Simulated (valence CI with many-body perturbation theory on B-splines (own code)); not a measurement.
Level structure of Mt58+

Method: valence CI with perturbative core correlation (CI+MBPT): five valence electrons over a frozen Dirac-Fock core [Kr] 4d10, radial functions for each j: 7 s, 7 p, 7 d, 7 f, 4 g, 2 h, with the one-electron correlation potential Σ1, the two-electron term Σ2, the three-electron term Σ3, Breit, model QED; selected CI, second order for the rest, scaled by the run's own slope (own B-spline code, finite nucleus).

The last digits are not significant, and no measured levels were compared; by estimate large intervals hold to a few tenths of a per cent, small ones and those within an open d or f shell to about a per cent. Among the levels kept, up to 960 cm⁻¹ of a level comes from second order outside the variational space, and about a tenth of that is noise between levels of different J, which matters for small intervals. Only levels of the ground parity were solved; by the run's estimate the other parity begins above the list, which can be wrong where configurations are misplaced. The start configuration was taken from a lighter ion of the sequence.

Levels 91 to 135 of 192, with energies above the lowest level, (4f5/2^5) J=5/2. "Leading %" is the weight of the configuration and term that name the level; weights of strongly mixed levels are sums over their largest components and can fall short. In the jj column 3d3/2^4 stands for four electrons in 3d with j = 3/2. Lifetimes count E1, E2, E3, M1 and M2 decay at the calculated energies, and are blank where another channel may lead or the interval is too uncertain; long ones can be off by a factor of two.

| No. | Configuration | Term | J | E (cm⁻¹) | Leading % | Second component | Lifetime | g | Leading jj |
| --- | --- | --- | --- | --- | --- | --- | --- | --- | --- |
| 91 | 4f5 | 2O° | 23/2 | 945270 | 100 |  | 6.42 μs | 1.034 | 4f5/2^2 4f7/2^3 (100 %) |
| 92 | 4f5 | 2H° | 11/2 | 946920 | 38 | 25 % 4f5 4I° | 1.51 μs | 1.032 | 4f5/2^2 4f7/2^3 (97 %) |
| 93 | 4f5 | 2D° | 3/2 | 948150 | 35 | 23 % 4f5 6P° | 1.11 μs | 1.328 | 4f5/2^2 4f7/2^3 (82 %) |
| 94 | 4f5 | 4F° | 5/2 | 950760 | 26 | 17 % 4f5 4D° | 1.12 μs | 1.076 | 4f5/2^2 4f7/2^3 (95 %) |
| 95 | 4f5 | 2L° | 15/2 | 951500 | 41 | 38 % 4f5 4I° | 1.44 μs | 1.047 | 4f5/2^2 4f7/2^3 (98 %) |
| 96 | 4f5 | 2D° | 3/2 | 951600 | 33 | 22 % 4f5 4F° |  | 1.037 | 4f5/2^3 4f7/2^2 (62 %) |
| 97 | 4f5 | 4F° | 9/2 | 959520 | 30 | 28 % 4f5 2H° | 1.63 μs | 1.070 | 4f5/2^2 4f7/2^3 (94 %) |
| 98 | 4f5 | 2F° | 5/2 | 960450 | 29 | 26 % 4f5 4G° | 1.74 μs | 0.963 | 4f5/2^2 4f7/2^3 (55 %) |
| 99 | 4f5 | 4I° | 13/2 | 964680 | 52 | 22 % 4f5 2I° | 2.10 μs | 1.072 | 4f5/2^2 4f7/2^3 (97 %) |
| 100 | 4f5 | 2F° | 7/2 | 968860 | 39 | 20 % 4f5 4G° | 1.78 μs | 1.061 | 4f5/2^2 4f7/2^3 (96 %) |
| 101 | 4f5 | 2L° | 17/2 | 979620 | 85 | 6 % 4f5 4L° |  | 1.047 | 4f5/2^2 4f7/2^3 (98 %) |
| 102 | 4f5 | 2F° | 5/2 | 979670 | 22 | 18 % 4f5 4G° | 1.49 μs | 1.100 | 4f5/2^2 4f7/2^3 (74 %) |
| 103 | 4f5 | 4I° | 9/2 | 979970 | 34 | 17 % 4f5 4G° | 1.10 μs | 0.973 | 4f5/2^2 4f7/2^3 (91 %) |
| 104 | 4f5 | 2G° | 7/2 | 980790 | 45 | 20 % 4f5 4F° | 2.33 μs | 0.998 | 4f5/2^2 4f7/2^3 (94 %) |
| 105 | 4f5 | 2H° | 11/2 | 981820 | 33 | 23 % 4f5 2I° | 1.42 μs | 1.030 | 4f5/2^2 4f7/2^3 (95 %) |
| 106 | 4f5 | 4F° | 3/2 | 982290 | 31 | 27 % 4f5 2P° | 1.55 μs | 0.986 | 4f5/2^2 4f7/2^3 (96 %) |
| 107 | 4f5 | 4H° | 13/2 | 985020 | 43 | 25 % 4f5 4K° | 1.84 μs | 1.091 | 4f5/2^2 4f7/2^3 (97 %) |
| 108 | 4f5 | 2I° | 11/2 | 987220 | 45 | 17 % 4f5 2H° | 1.84 μs | 1.014 | 4f5/2^2 4f7/2^3 (98 %) |
| 109 | 4f5 | 2K° | 15/2 | 1000000 | 51 | 29 % 4f5 4K° | 1.97 μs | 1.063 | 4f5/2^2 4f7/2^3 (96 %) |
| 110 | 4f5 | 4G° | 9/2 | 1004100 | 28 | 22 % 4f5 2H° | 1.55 μs | 1.048 | 4f5/2^2 4f7/2^3 (93 %) |
| 111 | 4f5 | 4G° | 7/2 | 1012400 | 33 | 30 % 4f5 4D° | 1.09 μs | 1.184 | 4f5/2^2 4f7/2^3 (95 %) |
| 112 | 4f5 | 2F° | 5/2 | 1020600 | 57 | 23 % 4f5 2D° |  | 1.002 | 4f5/2^2 4f7/2^3 (87 %) |
| 113 | 4f5 | 2K° | 13/2 | 1022000 | 27 | 26 % 4f5 2I° | 1.20 μs | 1.034 | 4f5/2^2 4f7/2^3 (97 %) |
| 114 | 4f5 | 4H° | 7/2 | 1025300 | 27 | 19 % 4f5 6P° | 1.01 μs | 1.131 | 4f5/2^2 4f7/2^3 (93 %) |
| 115 | 4f5 | 2I° | 11/2 | 1025900 | 41 | 22 % 4f5 4H° | 1.86 μs | 1.051 | 4f5/2^2 4f7/2^3 (94 %) |
| 116 | 4f5 | 2M° | 17/2 | 1027200 | 50 | 45 % 4f5 4K° | 2.30 μs | 1.045 | 4f5/2^2 4f7/2^3 (98 %) |
| 117 | 4f5 | 2H° | 9/2 | 1029700 | 51 | 18 % 4f5 4G° | 2.39 μs | 0.994 | 4f5/2^2 4f7/2^3 (93 %) |
| 118 | 4f5 | 2I° | 13/2 | 1037900 | 39 | 37 % 4f5 2K° |  | 1.042 | 4f5/2^2 4f7/2^3 (97 %) |
| 119 | 4f5 | 2P° | 1/2 | 1041900 | 58 | 27 % 4f5 4P° | 1.88 μs | 1.092 | 4f5/2^2 4f7/2^3 (98 %) |
| 120 | 4f5 | 2M° | 19/2 | 1046100 | 94 | 5 % 4f5 2N° |  | 1.039 | 4f5/2^2 4f7/2^3 (98 %) |
| 121 | 4f5 | 2F° | 5/2 | 1048600 | 48 | 12 % 4f5 4G° | 1.35 μs | 1.022 | 4f5/2^2 4f7/2^3 (85 %) |
| 122 | 4f5 | 2K° | 15/2 | 1051600 | 72 | 22 % 4f5 4K° |  | 1.062 | 4f5/2^2 4f7/2^3 (96 %) |
| 123 | 4f5 | 4H° | 11/2 | 1063400 | 37 | 34 % 4f5 2H° | 2.16 μs | 1.065 | 4f5/2^2 4f7/2^3 (97 %) |
| 124 | 4f5 | 4F° | 3/2 | 1064900 | 50 | 31 % 4f5 4D° | 921 ns | 0.866 | 4f5/2^2 4f7/2^3 (98 %) |
| 125 | 4f5 | 4F° | 9/2 | 1065000 | 36 | 29 % 4f5 4H° | 1.23 μs | 1.113 | 4f5/2^2 4f7/2^3 (97 %) |
| 126 | 4f5 | 2H° | 9/2 | 1074200 | 38 | 24 % 4f5 4F° | 1.70 μs | 1.048 | 4f5/2^2 4f7/2^3 (89 %) |
| 127 | 4f5 | 2P° | 1/2 | 1082000 | 45 | 40 % 4f5 4D° | 1.20 μs | 0.680 | 4f5/2^2 4f7/2^3 (90 %) |
| 128 | 4f5 | 2D° | 3/2 | 1088400 | 58 | 13 % 4f5 4D° | 1.56 μs | 1.024 | 4f5/2^2 4f7/2^3 (86 %) |
| 129 | 4f5 | 2F° | 7/2 | 1091200 | 43 | 38 % 4f5 2G° | 2.27 μs | 1.026 | 4f5/2^2 4f7/2^3 (91 %) |
| 130 | 4f5 | 4I° | 11/2 | 1093900 | 50 | 24 % 4f5 2H° | 1.25 μs | 1.008 | 4f5/2^2 4f7/2^3 (96 %) |
| 131 | 4f5 | 4D° | 5/2 | 1097100 | 32 | 22 % 4f5 4F° | 908 ns | 1.143 | 4f5/2^2 4f7/2^3 (89 %) |
| 132 | 4f5 | 4I° | 15/2 | 1100900 | 46 | 44 % 4f5 2L° | 1.30 μs | 1.070 | 4f5/2^2 4f7/2^3 (92 %) |
| 133 | 4f5 | 2I° | 13/2 | 1101300 | 44 | 44 % 4f5 2K° |  | 1.016 | 4f5/2^2 4f7/2^3 (97 %) |
| 134 | 4f5 | 2G° | 7/2 | 1114700 | 42 | 20 % 4f5 4F° | 1.70 μs | 0.982 | 4f5/2^2 4f7/2^3 (97 %) |
| 135 | 4f5 | 2H° | 9/2 | 1119900 | 42 | 22 % 4f5 4F° | 1.53 μs | 1.039 | 4f5/2^2 4f7/2^3 (96 %) |

Where two levels of one J and parity lie close, their mixing, g and order are uncertain.

The run behind this took 6 min on one thread of Intel Xeon at 2.3 GHz. The host was shared, so the time is rough.
